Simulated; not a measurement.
V(OEt)4 (C8H20O4V), 33 atoms. Hardware: 2 threads of AMD EPYC 7R13 on a shared host and a share (18 GiB) of an NVIDIA H100 80GB HBM3.

Correlated methods freeze 17 core orbitals; core or outer-core shells of V are correlated, in sets that lack core-valence functions. Single mean-field runs in def2-TZVP are fitted with def2-universal-jkfit.

Problem. How many basis functions does each of these runs have, and roughly what does it cost? PBE-D4/def2-SVP, charge 0 doublet, energy, from earlier orbitals; PBE-D4/def2-TZVP, charge 0 doublet, energy and forces, from earlier orbitals; PBE0-D4/def2-TZVP, charge 0 doublet, energy, from earlier orbitals; PBE-D4/def2-SVP, charge 0 doublet, relaxation, 28 steps; PBE0-D4/def2-SVP, charge 0 doublet, energy with a search over starts; PBE0-D4/def2-SVP, charge 0 doublet, energy, from earlier orbitals; RPA@PBE/def2-TZVP, charge 0 doublet, energy, from earlier orbitals; r2SCAN-D4/def2-TZVP, charge 0 doublet, energy, from earlier orbitals; B97M-V/def2-TZVP, charge 0 doublet, energy, from earlier orbitals; MP2/def2-TZVP, charge 0 doublet, energy, from earlier orbitals.

Solution. Other jobs shared the machine, so times can vary by a factor of up to 3.

| run | functions | fitting or Cholesky vectors | wall time | peak host memory (GiB) |
| --- | --- | --- | --- | --- |
| PBE-D4/def2-TZVP, charge 0 doublet, energy and forces, from earlier orbitals | 537 | 1532 | 4.6 s | 1.1 |
| PBE0-D4/def2-TZVP, charge 0 doublet, energy, from earlier orbitals | 537 | 1532 | 5.5 s | 1.1 |
| PBE-D4/def2-SVP, charge 0 doublet, energy, from earlier orbitals | 299 | 3378 | 6.5 s | 1 |
| PBE0-D4/def2-SVP, charge 0 doublet, energy, from earlier orbitals | 299 | 3082 | 6.5 s | 1 |
| r2SCAN-D4/def2-TZVP, charge 0 doublet, energy, from earlier orbitals | 537 | 1532 | 6.5 s | 1.2 |
| PBE0-D4/def2-SVP, charge 0 doublet, energy with a search over starts | 299 | 3082 | 8 s | 1 |
| MP2/def2-TZVP, charge 0 doublet, energy, from earlier orbitals | 537 | 3815 | 8.5 s | 1.1 |
| B97M-V/def2-TZVP, charge 0 doublet, energy, from earlier orbitals | 537 | 1532 | 9 s | 1.6 |
| RPA@PBE/def2-TZVP, charge 0 doublet, energy, from earlier orbitals | 537 | 3815 | 14 s | 3.2 |
| PBE-D4/def2-SVP, charge 0 doublet, relaxation, 28 steps | 299 | 3378 | 2.1 min | 0.99 |
